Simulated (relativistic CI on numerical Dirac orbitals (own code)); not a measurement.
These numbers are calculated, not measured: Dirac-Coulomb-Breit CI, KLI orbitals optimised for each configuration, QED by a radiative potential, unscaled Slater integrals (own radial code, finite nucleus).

The strongest absorption lines from the ground level of an ion, among the configurations computed and to levels below about 37100 eV (vacuum wavelength in Å, gf): 0.3355 (0.027), 0.3396 (0.024), 0.3676 (0.06), 0.3774 (0.061), 0.4632 (0.18), 0.5028 (0.27), 1.6830 (0.49), 37.659 (0.008).

Task: Which ion is it?
A. No⁹⁹⁺
B. No¹⁰¹⁺
C. Rn⁸³⁺
D. No⁹⁷⁺

Result: A. No⁹⁹⁺ has 3 electrons and the ground level 2s ²S1/2; the strongest line goes to 2p ²P°3/2. The pattern of lines fixes the number of electrons, and along that sequence the line energies rise steadily with the charge (about as its square where n changes within one kind of shell, about linearly where n is kept but much faster in heavy ions where fine structure, which grows about as Z⁴, sets the gap, and irregularly where shells cross), which fixes Z. Configurations outside the model, such as inner-shell arrays, can give stronger lines. At this charge energies of transitions that change n are usually good to better than 1 %, and those within a shell (Δn = 0) to a few per cent.

Cost: the calculation behind this took 0.41 s of wall time on one thread (processor not recorded).
